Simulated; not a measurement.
Task: The mean radii <r> (bohr) of the occupied orbitals of an atom or ion are listed with their occupations. All-electron calculation, Dirac Kohn-Sham, exchange-only PBE, spin-unpolarised, spherical densities, finite nucleus; Fermi nuclear charge, rms radius of each element as measured or else 0.836 A^(1/3) + 0.57 fm. Program: a radial shooting solver on a logarithmic mesh with Libxc functionals.

orbital  occ.      <r>
1s1/2       2  0.01385
2s1/2       2  0.05588
2p1/2       2  0.04505

Name the element and its charge. Open shells, if any, fill j = l - 1/2 first.

Result: Z = 91, protactinium, charge +85: Pa85+ in [He] 2s2 2p2. The 1s radius gives Z: for a bare nucleus <r> = (2 gamma + 1)/(2Z) with gamma = sqrt(1 - (Z/c)^2), 0.01371 bohr for Z = 91, and screening makes it slightly larger (0.01385 here). The occupations add up to 6, and the charge is Z minus that.

The run behind this took 0.04 s of wall time on one thread (processor not recorded).
